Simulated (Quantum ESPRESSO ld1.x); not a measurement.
Question: The uranium ion U48+, configuration [Kr] 4d8 (the NIST ground configuration). Calculated with ld1.x of Quantum ESPRESSO 7.5: scalar-relativistic Kohn-Sham, LDA (Slater exchange, Perdew-Zunger correlation), spin-polarised, spherical densities, point nucleus; open shells are filled with parallel spins first. Some entries of the table are withheld. Estimate them.

orbital  occ.  eigenvalue (eV)  <r^2> (bohr^2)
1s up       1          -118333       0.0002615
1s down     1          -118332       0.0002615
2s up       1         -24004.5        0.003908
2s down     1         -24001.7        0.003907
2p up       3         -20327.9        0.003497
2p down     3         -20325.5        0.003496
3s up       1         -7743.70         0.02467
3s down     1         -7741.86         0.02466
3p up       3         -6718.42         0.02630
3p down     3         -6716.44         0.02628
3d up       5         -5847.85         0.02175
3d down     5         -5845.32         0.02174
4s up       1         -3427.02          0.1009
4s down     1         -3421.27          0.1010
4p up       3         -3059.02             (1)
4p down     3         -3053.40             (2)
4d up       5         -2716.08          0.1133
4d down     3         -2710.42          0.1134
5s up       0         -1910.88          0.3038
5s down     0         -1908.13          0.3044
5p up       0         -1748.34             (3)
5p down     0         -1745.87             (4)

Answer: 
(1) 4p up <r^2> (bohr^2): 0.1125
(2) 4p down <r^2> (bohr^2): 0.1126
(3) 5p up <r^2> (bohr^2): 0.3390
(4) 5p down <r^2> (bohr^2): 0.3397

Run time: the calculation behind this took 0.7 s of wall time on one thread (processor not recorded).
